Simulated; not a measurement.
The francium ion Fr4+, configuration [Xe] 4f14 5d10 6s1 6p3 6d1 (not the ground configuration).

Method: Dirac Kohn-Sham, LDA (Slater exchange, Perdew-Wang correlation), spin-unpolarised, spherical densities, point nucleus; open shells fill j = l - 1/2 first; computed with a radial shooting solver on a logarithmic mesh with Libxc functionals.

Energy parts (hartree):
part                       energy
total                 -24311.2368
kinetic                29001.0430
electron-nucleus      -61977.2845
Hartree                 9083.7709
exchange-correlation    -418.7661

Orbitals (lengths in bohr, moments of r in powers of bohr; <r^-3> diverges for s and p1/2; r(max) is where P^2 peaks; r(90%) holds 90 % of the orbital's charge):
| orbital | occ. | eigenvalue (hartree) | r(max) | r(90%) | <r^-3> |
|---|---|---|---|---|---|
| 1s1/2 | 2 | -3718.295 | 0.008947 | 0.0273 | - |
| 2s1/2 | 2 | -680.9103 | 0.05277 | 0.0969 | - |
| 2p1/2 | 2 | -655.4781 | 0.03816 | 0.0843 | - |
| 2p3/2 | 4 | -548.6383 | 0.04647 | 0.0970 | 28860 |
| 3s1/2 | 2 | -169.1438 | 0.1486 | 0.236 | - |
| 3p1/2 | 2 | -157.6073 | 0.1380 | 0.228 | - |
| 3p3/2 | 4 | -133.3676 | 0.1547 | 0.251 | 6983 |
| 3d3/2 | 4 | -114.7081 | 0.1194 | 0.226 | 1236 |
| 3d5/2 | 6 | -109.6553 | 0.1239 | 0.233 | 980.3 |
| 4s1/2 | 2 | -42.11975 | 0.3322 | 0.502 | - |
| 4p1/2 | 2 | -37.02204 | 0.3287 | 0.507 | - |
| 4p3/2 | 4 | -30.87942 | 0.3619 | 0.557 | 1781 |
| 4d3/2 | 4 | -22.64890 | 0.3509 | 0.572 | 291.3 |
| 4d5/2 | 6 | -21.50621 | 0.3607 | 0.588 | 225.3 |
| 4f5/2 | 6 | -10.73430 | 0.3117 | 0.618 | 52.96 |
| 4f7/2 | 8 | -10.45396 | 0.3161 | 0.626 | 49.89 |
| 5s1/2 | 2 | -9.73876 | 0.7040 | 1.06 | - |
| 5p1/2 | 2 | -7.86055 | 0.7300 | 1.13 | - |
| 5p3/2 | 4 | -6.52925 | 0.8036 | 1.24 | 383.3 |
| 5d3/2 | 4 | -3.81466 | 0.8914 | 1.48 | 48.61 |
| 5d5/2 | 6 | -3.62749 | 0.9174 | 1.52 | 37.03 |
| 6s1/2 | 1 | -2.51712 | 1.540 | 2.36 | - |
| 6p1/2 | 2 | -1.99014 | 1.691 | 2.64 | - |
| 6p3/2 | 1 | -1.75924 | 1.869 | 2.89 | 66.80 |
| 6d3/2 | 1 | -1.10320 | 2.389 | 3.77 | 6.862 |
| 5f5/2 | 0 | -1.09192 | 1.390 | 2.84 | 2.849 |
| 5f7/2 | 0 | -1.07783 | 1.416 | 2.88 | 2.645 |
| 6d5/2 | 0 | -1.07656 | 2.451 | 3.85 | 5.350 |
| 7s1/2 | 0 | -1.01785 | 3.243 | 4.67 | - |

The highest occupied level is 6d3/2 at -30.020 eV. Summed over all electrons, <r^2> = 47.28 bohr^2, which gives a Langevin (diamagnetic) susceptibility term of -37.4 x 10^-6 cm^3/mol. The density falls to 0.001 e/bohr^3 at r = 3.87 bohr.

The calculation behind this took 0.28 s on one thread (processor not recorded).
